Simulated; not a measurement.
Compare A (`N[CH](O)[GeH3]`) with its isomer B (`OC[NH][GeH3]`).

Computed with an electronic-structure code on PBE0-D4/def2-TZVP structures; ΔE is electronic, products minus reactants. CCSD(T)/CBS adds triple-zeta CCSD(T) − MP2 to the extrapolated MP2 energy (def2 sets, frozen cores). DFT in def2-TZVPP. B3LYP here is the variant with VWN-RPA as its local correlation; programs differ in this. For Ge outer-core shells are correlated without core-valence functions, which leaves a few kJ/mol of doubt a bond. Scalar relativity is left out up to krypton. One conformer a species, not always the lowest.

A:

```xyz
11

N    -1.068    0.142    1.155
C     0.011    0.514    0.286
O     1.156    0.636    1.113
Ge    0.294   -0.911   -1.077
H    -1.900   -0.108    0.638
H    -1.296    0.896    1.794
H    -0.147    1.476   -0.235
H     1.810    1.162    0.644
H     1.469   -0.483   -1.979
H     0.631   -2.235   -0.380
H    -0.960   -1.090   -1.960
```

B:

Z-matrix (Å, degrees):
```
C
N 1 1.418
O 1 1.426 2 110.9
H 1 1.098 2 108.8 3 120.6
H 1 1.098 2 109.3 3 -121.3
Ge 2 1.850 1 117.8 3 -61.6
H 2 1.011 1 111.6 3 72.3
H 3 0.962 1 108.9 2 174.9
H 6 1.538 2 106.4 1 -165.6
H 6 1.536 2 105.5 1 -47.4
H 6 1.541 2 114.6 1 73.8
```

Question: Which isomer does CCSD(T)/CBS put lower? Give the gap. (An estimate is asked.)

Answer: Computed: B, by 48.1 kJ/mol.

Question: Give E(B) − E(A) in kJ/mol with PBE-D4, B3LYP, MP2/def2-TZVPP, B3LYP-D4, HF/def2-TZVPP, CCSD/def2-TZVPP, B2PLYP. (Best estimate.)

Answer: Computed: PBE-D4 -40.5, B3LYP -48.1, MP2/def2-TZVPP -53.0, B3LYP-D4 -48.1, HF/def2-TZVPP -63.1, CCSD/def2-TZVPP -52.2, B2PLYP -51.0. None reverses the order clearly.

Largest T1 diagnostic: 0.011.

In def2-TZVPP, CCSD(T) changes the Hartree–Fock value by +12.2 kJ/mol (the triples alone add +1.3 kJ/mol) and MP2 changes it by +10.1 kJ/mol. From PBE to PBE0 (25 % exact exchange), in def2-TZVPP and without D4, E(B) − E(A) moves by −4.7 kJ/mol.

Wall times of runs on species here (11 atoms): PBE-D4/def2-TZVPP single point (2 runs), 2.4 to 2.5 s each; PBE0-D4/def2-TZVPP single point (2 runs), 2.9 to 3 s each; B3LYP-D4/def2-TZVPP single point (2 runs), 4.5 to 4.7 s each; PBE0-D4/def2-TZVP relaxation (2 runs), 37 to 39 s each; CCSD(T)/def2-TZVPP single point (2 runs), 3.1 min each. They ran on 4 threads of Arm Neoverse V1. The hosts were shared, so the times are rough. The program was a development build.
